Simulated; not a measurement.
Input (HSE06/def2-TZVPD):

Input:
```yaml
crystal:
  periodic: [false, false, false]
  atoms:
    - {symbol: Pb, position_ang: [-0.00000000, -0.00000000, -0.40746333]}
    - {symbol: Cl, position_ang: [0.00000000, 0.00000000, 1.96541136]}
basis:
  gaussian:
    orbitals: def2-TZVPD
hamiltonian:
  xc: {name: HSE06}
total_charge: 1
output: {forces: true}
```

End of the output:

```
integrals: 0.07 GiB planned
55 factors; integrals over basis functions are off by at most 4.6e-5 eV
mean field: 0.32 GiB planned
mean field evaluation 1: about -17753.8234 eV, gradient 5.2e1 eV
mean field evaluation 2: about -17637.1615 eV, gradient 1.6e2 eV
mean field evaluation 4: about -17760.9312 eV, gradient 1.0e1 eV
mean field evaluation 8: about -17761.2045 eV, gradient 8.4e-2 eV
mean field evaluation 16: about -17761.2713 eV, gradient 4.7e-5 eV
mean field -17761.27128338 eV, -652.7146806422 hartree, gradient 4.7e-5 eV, S^2 0.000000; 0 other end points of the search recorded, 0 dependent functions left out
the calculation of the forces begins
reference -17761.27132969 eV, -652.7146823439 hartree; 19, 19 occupied and 83, 83 virtual orbitals, 779 factors
Total energy: -17761.27132969 eV, -652.7146823439 hartree
Atom 0 at    -0.000000    -0.000000    -0.407463 Å, force    -0.000000     0.000000     0.340801 eV/Å
Atom 1 at     0.000000     0.000000     1.965411 Å, force    -0.000000     0.000000    -0.340801 eV/Å
Dipole moment:    -0.000000     0.000000    -0.626077 e Å
```
